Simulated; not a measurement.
Someone proposes this structure and relaxes it. ZrH4, start shape: square pyramidal with the centre at the apex.

```xyz
5

Zr     0.0000     0.0000     0.7242
H      1.9412     0.0000    -0.1810
H      0.0000     1.9412    -0.1810
H     -1.9412     0.0000    -0.1810
H      0.0000    -1.9412    -0.1810
```
Charge 0, spin multiplicity 1.

Does this structure survive relaxation with CCSD(T)/def2-TZVP with def2 ECPs, restricted, no frozen orbitals, and what comes out?

After 6 energy evaluations the energy has fallen by 34.8 kcal/mol and the intended bonds are there, in a shape that is square pyramidal with the centre at the apex. The end point (C4v): minimum.

Final geometry:
```xyz
5

Zr     0.0000     0.0000     0.6715
H      1.6255     0.0000    -0.1678
H      0.0000     1.6255    -0.1678
H     -1.6255     0.0000    -0.1678
H      0.0000    -1.6255    -0.1678
```

Another start of this set ends 31.0 kcal/mol lower at this level (tetrahedral; that end against this one: sorted bond angles differing by up to 32°; Td). Frozen orbitals beyond the core potentials: 0. Bonds are judged by distance (1.2 times the sum of covalent radii, 1.32 for bridging hydrogen, 1.5 where pieces are held stiffly; atoms across a flat four-ring of two O, N, S or halogen bridges, and doubly bridged s-block atoms, are not joined).
